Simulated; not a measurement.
`[CH3][GeH2][C]#CF` + `BCCBr` → `[CH3][GeH2][CH2]Br` + `BCC#CF`  (redistribution)

Program: an electronic-structure code. Geometries: PBE0-D4/def2-TZVP. ΔE: electronic, gas phase. CCSD(T)/CBS is the MP2 limit (def2-TZVPP, def2-QZVPP) plus CCSD(T) − MP2 in def2-TZVPP, frozen cores. For Br, Ge outer-core shells are correlated without core-valence functions, which leaves a few kJ/mol of doubt a bond. Scalar relativity is left out up to krypton. Each species was taken in one conformer, which may not be the lowest.

```csv
species,CCSD(T)/CBS(def2) energy (Eh)
`[CH3][GeH2][C]#CF`,-2292.97901
`BCCBr`,-2677.80975
`[CH3][GeH2][CH2]Br`,-4729.75440
`BCC#CF`,-241.02256
```

(1) Work out ΔE.

Largest T1 diagnostic among the species: 0.012.

Answers

(1) ΔE = (-4729.75440) + (-241.02256) − (-2292.97901) − (-2677.80975) = 0.01180 Eh = +0.32 eV.

Wall times of runs on species here: PBE0-D4/def2-TZVP vibrational analysis (2 runs), 80 s to 1.9 min each. They ran on 2 to 4 threads of Arm Neoverse V2 or Intel Xeon 6975P-C. Shared hosts; development build.
